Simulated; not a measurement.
The numbers below are computed, except where a source is named.
All-electron atom: Cu9+ in [Ar] 3d1.5 4d0.5 (fractional occupations, a model configuration). Code: a radial shooting solver on a logarithmic mesh with Libxc functionals. Model: non-relativistic Kohn-Sham, PBE, spin-unpolarised, spherical densities, point nucleus.

Local quantities along the radius. ELF = 1/(1 + alpha^2) is the electron localisation function; alpha = (tau - tau_W)/tau_unif compares the Pauli kinetic energy density with that of the uniform gas.

```
   r/bohr * ELF (the largest magnitude, 1, reaches the edge; | marks zero)
 0.001967 |                                                      *
 0.002541 |                                                      *
 0.003256 |                                                      *
 0.004207 |                                                      *
 0.005434 |                                                      *
 0.007019 |                                                      *
 0.009067 |                                                      *
  0.01162 |                                                      *
  0.01501 |                                                      *
  0.01939 |                                                      *
  0.02504 |                                                     *
  0.03209 |                                                    *
  0.04146 |                                                 *
  0.05355 |                                    *
  0.06917 |                   *
  0.08936 |                *
   0.1145 |                          *
   0.1479 |                                        *
   0.1911 |                                            *
   0.2468 |                                    *
   0.3163 |           *
   0.4086 |           *
   0.5278 |                                     *
   0.6817 |                                             *
   0.8806 |                                       *
    1.128 |         *
    1.458 |*
    1.883 |*
    2.432 *
    3.117 *
    4.026 *
```

On this mesh the ELF has minima near r = 0.079, 0.36 bohr, which separate the shells, and maxima near 0.19 (0.83), 0.68 (0.84).

Cost: the run behind this took 0.09 s (wall time) on one thread of Arm Neoverse N1. The host was shared with other jobs.
